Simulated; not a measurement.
Program: an electronic-structure code.

Input file:

```yaml
crystal:
  periodic: [false, false, false]
  atoms:
    - { symbol: Si, position_ang: [0.063144, -0.291267, -0.022787] }
    - { symbol: F, position_ang: [0.521247, -0.564209, 1.520917] }
    - { symbol: O, position_ang: [1.43825, -0.017478, -0.935688] }
    - { symbol: Si, position_ang: [2.680689, -1.175726, -0.937414] }
    - { symbol: H, position_ang: [2.176727, -2.476584, -1.330933] }
    - { symbol: H, position_ang: [3.658155, -0.720988, -1.896331] }
    - { symbol: H, position_ang: [3.295201, -1.305536, 0.367449] }
    - { symbol: Cl, position_ang: [-0.901961, 1.595047, -0.034131] }
    - { symbol: Si, position_ang: [-1.38576, -1.857065, -0.796764] }
    - { symbol: H, position_ang: [-2.592012, -1.839345, -0.005783] }
    - { symbol: H, position_ang: [-1.708617, -1.584425, -2.175933] }
    - { symbol: H, position_ang: [-0.784363, -3.166524, -0.706803] }
basis:
  gaussian: { orbitals: STO-3G }
hamiltonian:
  xc: pbe0
  dispersion: d4
md:
  timestep: 0.5
  n_steps: 25
  ensemble: nve
  temperature: 100000.0
  initial_velocities: maxwell_boltzmann
  seed: 997212
```

Launched with:

```bash
$ dft run input.yaml --threads 1 --pin off --max-ram 2048MiB --backend cpu --events-out ev --progress --plain --runs-dir out
```

Task: What happens when this is run, and what is wrong with the input?

Result: The starting temperature is far beyond what bonds survive. The program accepted the input, but its numbers aren't properties of this system. The calculation hadn't finished when its time ran out.

```
md step     0: t =     0.00 fs  T = 100000.0 K  F+E_penalty+E_count = -40525.37489136 eV  E_kin = 129.259999 eV  conserved = -40396.11489242 eV  (21 SCF iters)
[... lines left out ...]
Error: SIGTERM received: run cancelled behind 170 evaluations of the mean field
```

The PBE0-D4/STO-3G dynamics run behind this (12 atoms in its input) was stopped at its time limit after 90 s of wall time on one thread of Arm Neoverse V1, with a peak memory of 0.16 GiB. The host was shared, and the program was a development build.
